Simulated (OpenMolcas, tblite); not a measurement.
CH4FOSi (SMILES [CH2][SiH](O)F): methods side by side

CH4FOSi: 8 atoms, total charge 0, spin state doublet. SMILES: `[CH2][SiH](O)F`. Geometry: relaxed at PBE0-D4/def2-TZVP. This is one conformer, not always the lowest.

Each level gives the vertical ionisation energy (to the singlet cation) (eV). The values are calculated.

| level | kind | program | value (eV) | less CCSD(T)/def2-SVP | CPU time (all runs) |
| --- | --- | --- | --- | --- | --- |
| IPEA1-xTB | semi-empirical | tblite | 13.68 | +3.90 | — |
| UHF/def2-SVP | Hartree–Fock | OpenMolcas | 9.50 | -0.28 | 22 s |
| USVWN5/def2-SVP | LDA | OpenMolcas | 9.74 | -0.04 | 69 s |
| UBLYP/def2-SVP | GGA | OpenMolcas | 9.46 | -0.32 | 98 s |
| U-r2SCAN/def2-SVP | meta-GGA | OpenMolcas | 10.03 | +0.25 | 1.9 min |
| UB3LYP/def2-SVP | global hybrid | OpenMolcas | 9.89 | +0.11 | 90 s |
| ROCCSD(T)/def2-SVP | coupled cluster or CI | OpenMolcas | 9.78 | 0.00 | 1.9 min |

Differences are taken from ROCCSD(T)/def2-SVP for orientation; it has basis-set and higher-order errors of its own. The values span 9.46 to 13.68 eV. The xTB values lack the empirical shift that such differences need. Times are those of the runs behind each value, whatever else they computed, on shared processors of several kinds: orders of magnitude only.
